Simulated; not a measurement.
Reactions of `C[Si](C)(C)[CH2][In]([Cl])[Cl]`.

Isolated molecules relaxed with PBE0-D4/def2-TZVP; ΔE leaves out vibrations. CCSD(T)/CBS adds triple-zeta CCSD(T) − MP2 to the extrapolated MP2 energy (def2 sets, frozen cores). This one scheme is used for every species, atoms too. For atomizations the MP2-based limit and the directly extrapolated one differ by several kJ/mol either way, and by 10 to 25 for some Ge, Se and Sn compounds, so smaller differences from it don't rank the levels. Functionals use def2-TZVPP. No spin–orbit coupling; open shells (•) take unrestricted orbitals. Spin–orbit coupling would lower the free atoms: a little for C, Cl, Si; strongly for In. def2 core potentials past Kr. For In, Ti outer-core shells are correlated without core-valence functions, so the limit isn't a true one: a few kJ/mol of doubt a bond, and 10 to 20 or more in all where bonds break to atoms. Scalar relativity is left out up to krypton. One conformer a species, not always the lowest.

```csv
reaction,HF/CBS(def2) (kJ/mol),ωB97M-V (kJ/mol)
`C[Si](C)(C)[CH2][In]([Cl])[Cl]` → 4 C• + 2 Cl• + 11 H• + In• + Si•,5257,6939
`C[Si](C)(C)[CH2][In]([Cl])[Cl]` + H₂ → `C[SiH](C)C` + `[CH3][In]([Cl])[Cl]`,-43,-2
`C[Si](C)(C)[CH2][In]([Cl])[Cl]` + `[OH][Ti]([F])([F])[F]` → `C[Si](C)(C)[O][Ti]([F])([F])[F]` + `[CH3][In]([Cl])[Cl]`,-156,-122
`C[Si](C)(C)[CH2][In]([Cl])[Cl]` + `OBF` → `C[Si](C)(C)OBF` + `[CH3][In]([Cl])[Cl]`,-124,-93
`C[Si](C)(C)[CH2][In]([Cl])[Cl]` + `[OH][In]([Cl])[Cl]` → `C[Si](C)(C)[O][In]([Cl])[Cl]` + `[CH3][In]([Cl])[Cl]`,-131,-103
`C[Si](C)(C)[CH2][In]([Cl])[Cl]` → `C[CH2][In]([Cl])[Cl]` + `C[Si]C`,271,302
```

(1) Give the CCSD(T)/CBS values in the same order. (An estimate is asked.)

Largest T1 diagnostic: 0.023, for `[OH][Ti]([F])([F])[F]`.

## Answers

(1) The calculation gave: 6930, 5, -120, -86, -101, 308 kJ/mol.

Wall-clock times of runs on species here (2 to 19 atoms): PBE0-D4/def2-TZVPP single point (12 runs), 0.05 to 12 s each on 2 to 4 threads, plus one NVIDIA H100 GPU for 4 of the runs; PBE0-D4/def2-TZVP vibrational analysis (8 runs), 0.15 s to 4.1 min each on 2 to 4 threads, plus one NVIDIA H100 GPU for one of the runs. They ran on various AMD EPYC and Arm Neoverse processors (where recorded). Some hosts and some GPUs were shared, and the program was a development build.
